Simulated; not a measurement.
U IV, configuration [Hg] 5f3 6p5 7s1 (not the ground configuration).

Calculated with a radial shooting solver on a logarithmic mesh with Libxc functionals: scalar-relativistic Kohn-Sham, revPBE, spin-polarised, spherical densities, finite nucleus; open shells are filled with parallel spins first (spin-orbit coupling, left out, can overturn this in heavy ions); Fermi nuclear charge, rms radius 5.8571 fm.

Energy parts (eV):
part                       energy
total                  -760823.94
kinetic                 893510.77
electron-nucleus      -1922359.17
Hartree                 280851.85
exchange-correlation    -12827.39

Orbitals (lengths in bohr, moments of r in powers of bohr; r(max) is where P^2 peaks):
| orbital | occ. | eigenvalue (eV) | r(max) | <1/r> |
|---|---|---|---|---|
| 1s up | 1 | -115949.5 | 0.008131 | 122.6 |
| 1s down | 1 | -115949.4 | 0.008131 | 122.6 |
| 2s up | 1 | -21705.07 | 0.04832 | 28.89 |
| 2s down | 1 | -21705.04 | 0.04832 | 28.89 |
| 2p up | 3 | -18050.57 | 0.04127 | 24.15 |
| 2p down | 3 | -18050.52 | 0.04127 | 24.15 |
| 3s up | 1 | -5501.064 | 0.1367 | 10.66 |
| 3s down | 1 | -5500.756 | 0.1367 | 10.66 |
| 3p up | 3 | -4485.843 | 0.1395 | 9.319 |
| 3p down | 3 | -4485.520 | 0.1395 | 9.320 |
| 3d up | 5 | -3601.777 | 0.1140 | 8.647 |
| 3d down | 5 | -3601.521 | 0.1140 | 8.647 |
| 4s up | 1 | -1422.094 | 0.3045 | 4.650 |
| 4s down | 1 | -1421.861 | 0.3045 | 4.649 |
| 4p up | 3 | -1090.214 | 0.3254 | 4.093 |
| 4p down | 3 | -1090.011 | 0.3254 | 4.093 |
| 4d up | 5 | -755.1413 | 0.3285 | 3.697 |
| 4d down | 5 | -754.9195 | 0.3285 | 3.697 |
| 4f up | 7 | -400.0185 | 0.2855 | 3.353 |
| 4f down | 7 | -399.6923 | 0.2856 | 3.353 |
| 5s up | 1 | -337.2096 | 0.6336 | 2.092 |
| 5s down | 1 | -336.1677 | 0.6332 | 2.096 |
| 5p up | 3 | -234.8529 | 0.7041 | 1.805 |
| 5p down | 3 | -233.4778 | 0.7033 | 1.810 |
| 5d up | 5 | -126.8071 | 0.7972 | 1.495 |
| 5d down | 5 | -124.9752 | 0.7952 | 1.502 |
| 6s up | 1 | -75.3374 | 1.345 | 0.9053 |
| 6s down | 1 | -72.6204 | 1.344 | 0.9041 |
| 6p up | 3 | -49.8642 | 1.591 | 0.7367 |
| 6p down | 2 | -47.3211 | 1.595 | 0.7317 |
| 5f up | 3 | -30.6230 | 1.056 | 0.9581 |
| 5f down | 0 | -28.1679 | 1.046 | 0.9607 |
| 7s up | 1 | -24.0193 | 2.976 | 0.4011 |
| 7s down | 0 | -22.5016 | 3.030 | 0.3941 |

The highest occupied level is 7s up at -24.019 eV. The configuration is held as typed, so some empty levels lie below it. Spin moment in Bohr magnetons: 5. The electron density at the nucleus is 6.771e+06 e/bohr^3 (large components only). Summed over all electrons, <r^2> = 58.56 bohr^2, which gives a Langevin (diamagnetic) susceptibility term of -46.4 x 10^-6 cm^3/mol. The density falls to 0.001 e/bohr^3 at r = 4.21 bohr. The spin density at the nucleus is 270.9 e/bohr^3 (1s -0.7, 2s 0.1, 3s -5.7, 4s 6.7, 5s -27.2, 6s 3.7, 7s 294.1).

Time and hardware: the calculation behind this took 0.36 s of wall time on one thread (processor not recorded).
